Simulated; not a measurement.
Harmonic frequencies (cm⁻¹) at PBE0-D4/def2-TZVP from the program: 78, 78, 88, 125, 125, 175, 175, 240, 346, 361, 361, 515, 518, 519, 653, 2674, 2674, 2674.

Each molecule was computed in one conformer, which needn't be the lowest.

Q: Which molecule is it?
A. `C#[C][Hf]([F])([F])[F]`
B. `[NH2][Hf]([F])([Cl])[Br]`
C. `C#[C][Hf]([Cl])([Cl])[Cl]`
D. `[F][Hf]([SH])([SH])[SH]`

A: D.

Wall-clock times of runs on species here: PBE0-D4/def2-TZVP vibrational analysis (4 runs), 1.7 to 2.6 min each. They ran on 4 threads of Arm Neoverse V1 or Arm Neoverse V2. Shared hosts; development build.
